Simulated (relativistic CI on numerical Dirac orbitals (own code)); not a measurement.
## Lr19+: computed level list

Calculated at this level of theory: Dirac-Coulomb-Breit CI, separate exchange-only KLI orbitals for each configuration, a model potential for QED, unscaled Slater integrals (own radial code, finite nucleus).

Configuration list (outside the closed core [Xe] 4f14 5d10): 5f⁴6s², 5f⁶, 5f⁵6s, 5f³6s²6p, 5f⁴6s6p, 5f⁵6p, 5f³6s6p², 5f³6s²5g, 5f²6s²6p6d, 5f³6s²6d, 5f²6s²6p7s, 5f³6s²7s, 5f³6s²8s, 5f²6s²6f7s, 5f²6s²6p², 5f6s²6p³, 5f²6s6p³, 5f6s²5g6p², 5f6s²6p²6d, 5f6s²6p²7s, 5f²6s²7s², 5f6s²6p7s², 5f²6s6p7s², 5f6s²5g7s², 5f6s²6d7s². Double excitations out of closed p, d and f shells are left out; levels of such configurations are missing from the list, as are those of other unlisted configurations, and high levels can miss mixing partners.

The lowest level is 5f⁴6s² ⁵I4, with 62 % of that term; Hund's rules for 5f⁴6s² give ⁵I with J = 4, in agreement.

| No. | Configuration | Term | J | E (eV) | % | Next component (%) | Lifetime (s) |
| --- | --- | --- | --- | --- | --- | --- | --- |
| 1 | 5f⁴6s² | ⁵I | 4 | 0.0000 | 62 | 29 ³H |  |
| 2 | 5f⁴6s² | ³F | 2 | 2.1747 | 31 | 18 ³D | 1.13e+02 |
| 3 | 5f⁴6s² | ⁵I | 5 | 2.5171 | 82 | 15 ³H | 2.57e-03 |
| 4 | 5f⁴6s² | ⁵I | 6 | 4.0691 | 65 | 23 ³K | 1.08e-02 |
| 5 | 5f⁴6s² | ³G | 4 | 4.1771 | 25 | 23 ⁵I | 2.22e-03 |
| 6 | 5f⁴6s² | ⁵F | 1 | 4.2765 | 68 | 27 ³D | 7.37e-03 |
| 7 | 5f⁴6s² | ³K | 7 | 4.8770 | 36 | 33 ⁵I | 1.18e-01 |
| 8 | 5f⁴6s² | ⁵F | 3 | 4.8999 | 46 | 27 ³G | 5.03e-03 |
| 9 | 5f⁴6s² | ⁵G | 2 | 5.1253 | 44 | 18 ⁵F | 5.96e-03 |
| 10 | 5f⁴6s² | ⁵G | 3 | 5.3203 | 49 | 19 ³F | 2.38e-03 |
| 11 | 5f⁴6s² | ³K | 8 | 5.3807 | 30 | 21 ³M | 1.00e+00 |
| 12 | 5f⁴6s² | ⁵S | 2 | 5.7693 | 38 | 31 ³P | 8.71e-03 |
| 13 | 5f⁴6s² | ³G | 5 | 6.3727 | 30 | 16 ⁵F | 5.45e-03 |
| 14 | 5f⁴6s² | ³P | 0 | 6.7147 | 49 | 43 ⁵D | 4.98e-01 |
| 15 | 5f⁴6s² | ³K | 6 | 6.7567 | 58 | 29 ⁵I | 1.11e-03 |
| 16 | 5f⁴6s² | ⁵F | 4 | 7.1132 | 47 | 14 ³F | 3.80e-03 |
| 17 | 5f⁴6s² | ⁵I | 7 | 7.3928 | 48 | 45 ³L | 1.87e-03 |
| 18 | 5f⁴6s² | ⁵I | 8 | 7.9192 | 42 | 39 ³M | 2.75e-03 |
| 19 | 5f⁴6s² | ⁵G | 4 | 8.3047 | 37 | 29 ³H | 8.79e-04 |
| 20 | 5f³6s²6p | ⁵K | 5 | 8.3394 | 44 | 34 ³I |  |
| 21 | 5f⁴6s² | ⁵F | 2 | 8.4252 | 44 | 27 ¹D | 1.10e-03 |
| 22 | 5f⁴6s² | ³F | 4 | 8.5742 | 22 | 19 ⁵G | 3.56e-03 |
| 23 | 5f⁴6s² | ³G | 3 | 8.5832 | 46 | 24 ⁵G | 1.21e-03 |
| 24 | 5f⁴6s² | ⁵D | 1 | 8.8043 | 71 | 27 ³P | 4.84e-03 |
| 25 | 5f⁴6s² | ⁵F | 5 | 8.8494 | 37 | 27 ⁵G | 4.16e-03 |
| 26 | 5f⁴6s² | ³I | 5 | 8.9461 | 39 | 17 ¹H | 1.49e-03 |
| 27 | 5f⁴6s² | ³F | 2 | 8.9641 | 30 | 29 ⁵S | 1.72e-03 |
| 28 | 5f⁴6s² | ³P | 1 | 9.0202 | 58 | 20 ⁵F | 1.62e-03 |
| 29 | 5f⁴6s² | ³D | 3 | 9.2473 | 28 | 25 ⁵D | 4.40e-03 |
| 30 | 5f⁴6s² | ³H | 6 | 9.3746 | 34 | 34 ⁵G | 6.21e-03 |
| 31 | 5f⁴6s² | ³L | 8 | 9.6362 | 65 | 30 ¹L | 4.21e-03 |
| 32 | 5f⁴6s² | ³F | 4 | 9.6574 | 50 | 15 ¹G | 1.90e-03 |
| 33 | 5f⁴6s² | ³M | 9 | 9.6703 | 67 | 32 ³L | 2.51e-03 |
| 34 | 5f⁴6s² | ³P | 0 | 9.7812 | 89 | 9 ⁵D | 4.96e-03 |
| 35 | 5f⁴6s² | ³F | 2 | 9.8256 | 33 | 28 ⁵G | 9.58e-04 |
| 36 | 5f⁴6s² | ³H | 5 | 9.8671 | 50 | 28 ⁵G | 2.11e-03 |
| 37 | 5f⁴6s² | ³I | 6 | 10.1780 | 55 | 30 ³H | 3.05e-03 |
| 38 | 5f⁴6s² | ⁵D | 2 | 10.2690 | 58 | 10 ³P | 3.94e-03 |
| 39 | 5f³6s²6p | ³H | 4 | 10.5452 | 39 | 28 ⁵I | 9.04e-03 |
| 40 | 5f⁴6s² | ³I | 7 | 10.8057 | 45 | 21 ³L | 1.41e-03 |
| 41 | 5f⁴6s² | ³F | 3 | 10.9838 | 30 | 25 ³D | 3.13e-03 |
| 42 | 5f⁴6s² | ³K | 7 | 11.0372 | 61 | 13 ¹K | 1.00e-03 |
| 43 | 5f⁴6s² | ³H | 6 | 11.2044 | 50 | 26 ¹I | 2.54e-03 |
| 44 | 5f⁴6s² | ³G | 4 | 11.2444 | 25 | 25 ³H | 1.56e-03 |
| 45 | 5f⁴6s² | ⁵I | 8 | 11.4727 | 33 | 29 ³M | 9.72e-04 |
| 46 | 5f⁴6s² | ³K | 6 | 11.5109 | 29 | 28 ⁵G | 2.21e-03 |
| 47 | 5f⁴6s² | ³M | 10 | 11.5441 | 70 | 30 ¹N | 2.54e-02 |
| 48 | 5f⁴6s² | ³G | 4 | 12.0098 | 35 | 19 ³H | 1.09e-03 |
| 49 | 5f⁴6s² | ³F | 3 | 12.0209 | 45 | 21 ³G | 2.02e-03 |
| 50 | 5f³6s²6p | ⁵G | 2 | 12.0402 | 27 | 26 ³F | 3.36e-03 |
| 51 | 5f⁴6s² | ³H | 5 | 12.0519 | 49 | 17 ³G | 2.11e-03 |
| 52 | 5f⁴6s² | ³H | 4 | 12.0920 | 42 | 20 ³G | 1.74e-03 |
| 53 | 5f⁴6s² | ¹H | 5 | 12.3772 | 30 | 23 ³I | 1.81e-03 |
| 54 | 5f³6s²6p | ⁵K | 6 | 12.6990 | 35 | 12 5f⁴6s² ³K | 9.39e-04 |
| 55 | 5f⁴6s² | ³G | 3 | 12.7268 | 28 | 26 ⁵D | 1.45e-03 |
| 56 | 5f³6s²6p | ³D | 1 | 12.7669 | 28 | 14 5f⁴6s² ³D | 2.54e-03 |
| 57 | 5f⁴6s² | ³F | 2 | 12.7869 | 36 | 21 ³P | 1.09e-03 |
| 58 | 5f⁴6s² | ³D | 1 | 12.9688 | 41 | 30 ³P | 8.95e-04 |
| 59 | 5f³6s²6p | ⁵I | 5 | 12.9688 | 24 | 24 ³H | 2.29e-03 |
| 60 | 5f⁴6s² | ³F | 3 | 13.0913 | 56 | 25 ³D | 1.04e-03 |
| 61 | 5f⁴6s² | ¹L | 8 | 13.1974 | 47 | 45 ³K | 7.90e-03 |
| 62 | 5f⁴6s² | ³L | 9 | 13.2209 | 67 | 32 ³M | 1.70e-03 |
| 63 | 5f⁴6s² | ³F | 2 | 13.4042 | 39 | 20 ¹D | 1.72e-03 |
| 64 | 5f⁴6s² | ⁵D | 0 | 13.4292 | 45 | 34 ³P | 6.42e-04 |
| 65 | 5f⁴6s² | ³H | 6 | 13.4547 | 46 | 24 ³I | 1.77e-03 |
| 66 | 5f⁴6s² | ³K | 7 | 13.4802 | 50 | 22 ³I | 4.54e-03 |
| 67 | 5f⁴6s² | ³G | 4 | 13.4859 | 57 | 15 ¹G | 1.15e-03 |
| 68 | 5f⁴6s² | ³G | 5 | 13.6507 | 44 | 38 ³H | 1.41e-03 |
| 69 | 5f³6s²6p | ⁵H | 3 | 13.7224 | 29 | 26 ³G | 3.74e-03 |
| 70 | 5f⁴6s² | ¹G | 4 | 13.9021 | 32 | 20 ³F | 1.33e-03 |

Energies count from the lowest computed level; lifetimes are radiative, by E1, M1, E2, M2, E3 decay to levels of this space only; some are left blank where a channel outside the calculation adds to the decay or the decay crosses a small, uncertain gap.

The mean weight of the leading LS term, summed over parents, in these 70 levels is 45 %, and that of the leading jj configuration (from the same eigenvectors) 72 %, so jj coupling describes them better and the LS labels are nominal.

At this charge transitions that keep the count of f electrons are usually good to a few per cent. Terms inside the open d or f shell come out 10 to 20 % too wide with unscaled integrals. Levels that differ in their count of f electrons can be misplaced by several ten thousand cm⁻¹, since the correlation energy of f electrons is missing or only estimated; rates across such gaps can be off by orders of magnitude.

LS names give the leading component of a level, which can be under half, so a name can repeat, a term be missing and a line seem to break the LS rules.

Timing: the run behind this took 7.4 s of wall time on one thread of Intel Xeon 6975P-C (Granite Rapids). The host was shared with other jobs.
